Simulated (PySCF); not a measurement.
Compound: C5H6F3NO.
Geometry (GFN2-xTB, Å), atoms numbered from 1 in this order:
```
atom  x, y, z in Å
F1     2.846    0.058   -0.857
C2     2.318    0.541    0.287
F3     1.931    1.795   -0.020
F4     3.313    0.646    1.157
O5     1.364   -0.211    0.788
C6     0.200   -0.388   -0.050
C7    -0.574   -1.605    0.423
N8    -1.795   -1.417    0.633
C9    -2.156   -0.048    0.381
C10   -0.846    0.726    0.100
H11    0.534   -0.530   -1.085
H12   -0.104   -2.562    0.562
H13   -2.704    0.330    1.246
H14   -2.834   -0.031   -0.475
H15   -0.917    1.350   -0.786
H16   -0.582    1.354    0.951
```

Definitions: NICS(0) = −σiso at the ring centroid; NICS(1) = −σiso and NICS(1)zz = −σzz at ±1 Å along the ring normal z. Level: GIAO PBE0/pcSseg-1 (PySCF, non-relativistic, gas phase) on the GFN2-xTB geometry, one conformer.

Ring bond lengths (Å), with Mayer bond orders in brackets: C6–C7 1.518 (0.97), C7–N8 1.253 (1.96), N8–C9 1.439 (1.00), C9–C10 1.548 (1.01), C10–C6 1.535 (1.03).

Question: Give the NICS values of each ring in ppm.

Answer: 
```json
{"ring": "C6–C7–N8–C9–C10", "type": "5-membered ring with N; formal bonds 1 double, 4 single", "NICS(0)": "-1.9", "NICS(1), two faces": "-3.7 / -4.5", "NICS(1)zz, two faces": "-4.1 / -6.6", "rms pucker (Å)": "0.05", "centre to ring atoms, mean (Å)": "1.24"}
```

Question: What can be read from them?

Answer: 
- C6–C7–N8–C9–C10: mean NICS(1)zz -5.4 ppm, shielded. C6, C9, C10 have four or more neighbours, so the value isn't read as a sign of a π ring current.

Question: What is the mean of the two in-plane components of NICS at the second NICS(1) probe listed for ring C6–C7–N8–C9–C10, 1 Å off the ring?

Answer: The isotropic value is a third of the trace: (3 × -4.5 − (-6.6))/2 = -3.5 ppm.

Question: Give the inner angles of the rings and the Hirshfeld charges of the ring atoms.

Answer: 
- C6–C7–N8–C9–C10: C6 101.8° (+0.045 e), C7 115.4° (+0.037 e), N8 111.0° (-0.148 e), C9 107.2° (-0.024 e), C10 103.4° (-0.085 e); sum 538.7° against 540° for a flat convex ring.

Time and hardware: the PBE0/pcSseg-1 NMR shielding run behind this (16 atoms in its input) needed 35 s of wall time on one thread of Arm Neoverse V1, with a peak memory of 0.87 GiB. The host was shared with other jobs.
